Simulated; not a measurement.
Geometry optimisation, RKS PBE/def2-SVP.

Input:

```yaml
crystal:
  periodic: [false, false, false]
  atoms:
    - { symbol: Ga, position_ang: [-0.059007, 0.100959, 0.022026] }
    - { symbol: C, position_ang: [-0.083635, 0.229425, 2.007911] }
    - { symbol: H, position_ang: [-1.063445, -0.035675, 2.456233] }
    - { symbol: H, position_ang: [0.716463, -0.334757, 2.539671] }
    - { symbol: H, position_ang: [0.110886, 1.291369, 2.274744] }
    - { symbol: C, position_ang: [1.723486, -0.018958, -0.856901] }
    - { symbol: H, position_ang: [1.933135, -1.111257, -0.909197] }
    - { symbol: H, position_ang: [1.655162, 0.318147, -1.912275] }
    - { symbol: C, position_ang: [2.84867, 0.704611, -0.107924] }
    - { symbol: H, position_ang: [3.841322, 0.530166, -0.570616] }
    - { symbol: H, position_ang: [2.693362, 1.799588, -0.086991] }
    - { symbol: H, position_ang: [2.931506, 0.380504, 0.949831] }
    - { symbol: C, position_ang: [-1.791273, 0.15407, -0.940245] }
    - { symbol: H, position_ang: [-2.360351, -0.773423, -0.716212] }
    - { symbol: H, position_ang: [-2.408517, 1.005311, -0.586576] }
    - { symbol: H, position_ang: [-1.678121, 0.230796, -2.0389] }
    - { symbol: F, position_ang: [-0.055058, -2.650647, 0.915946] }
    - { symbol: H, position_ang: [-0.026385, -2.046129, 1.625175] }
basis:
  gaussian: { orbitals: def2-SVP }
hamiltonian:
  xc: pbe
relax:
  f_tol: 0.03
  max_steps: 50
output:
  orbitals: {}
```

Launched with:

```bash
$ dft run input.yaml --threads 4 --pin off --max-ram 5120MiB --backend cpu --events-out ev --progress --plain --runs-dir out
```

**Question.** Where does it end, and by what steps?

**Answer.** It converged. The force dipped under the threshold on the way, but the program's further checks kept it going. After 33 steps the energy has fallen by 0.142 eV; H12 moved furthest, 1.27 Å.

| step | energy less start (eV) | largest force component (eV/Å) | accepted |
| --- | --- | --- | --- |
| 0 | 0.0000 | 0.398 | yes |
| 2 | -0.0999 | 0.242 | yes |
| 4 | -0.1123 | 0.184 | yes |
| 6 | -0.1186 | 0.114 | yes |
| 8 | -0.1228 | 0.093 | yes |
| 10 | -0.1264 | 0.061 | yes |
| 12 | -0.1287 | 0.110 | yes |
| 14 | -0.1317 | 0.046 | yes |
| 16 | -0.1284 | 0.278 | no |
| 18 | -0.1337 | 0.020 | yes |
| 20 | -0.1350 | 0.135 | no |
| 22 | -0.1374 | 0.036 | yes |
| 24 | -0.1386 | 0.071 | yes |
| 26 | -0.1394 | 0.037 | yes |
| 28 | -0.1407 | 0.055 | yes |
| 30 | -0.1415 | 0.039 | yes |
| 32 | -0.1418 | 0.012 | yes |
| 33 | -0.1417 | 0.022 | yes |

```xyz
18
Properties=species:S:1:pos:R:3
Ga -0.094 0.020 -0.021
C -0.191 0.438 1.976
H -1.206 0.301 2.402
H 0.542 -0.037 2.672
H 0.056 1.520 2.053
C 1.660 0.330 -0.917
H 1.733 -0.381 -1.768
H 1.611 1.339 -1.387
C 2.885 0.219 -0.001
H 3.840 0.402 -0.540
H 2.843 0.948 0.836
H 2.961 -0.790 0.457
C -1.834 -0.226 -0.939
H -2.481 -0.929 -0.374
H -2.369 0.747 -0.988
H -1.721 -0.602 -1.975
F 0.396 -2.098 0.948
H 0.296 -1.427 1.631
```

Whether the end is a true minimum wasn't checked by a vibrational analysis.

The run took 80 s on 4 threads of Arm Neoverse V2 (shared host), peak memory 0.25 GiB.
